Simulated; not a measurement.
Task: The copernicium ion Cn10+ is in [Rn] 5f14 6d2. Calculated with a radial shooting solver on a logarithmic mesh with Libxc functionals: non-relativistic Kohn-Sham, PBE, spin-polarised, spherical densities, point nucleus. Open shells are filled with parallel spins first. One electron is removed from 6d, 6s, 6p, 5f in turn, with full relaxation. Which removal costs least, and what does each cost?

Result: 6d 154.04 eV; 6p 200.60 eV; 6s 229.40 eV; 5f 258.74 eV. The 6d electron leaves first.

Cost: 5 timed runs behind this took 0.34 to 0.36 s of wall time each (median 0.35 s), on one thread (processor not recorded).
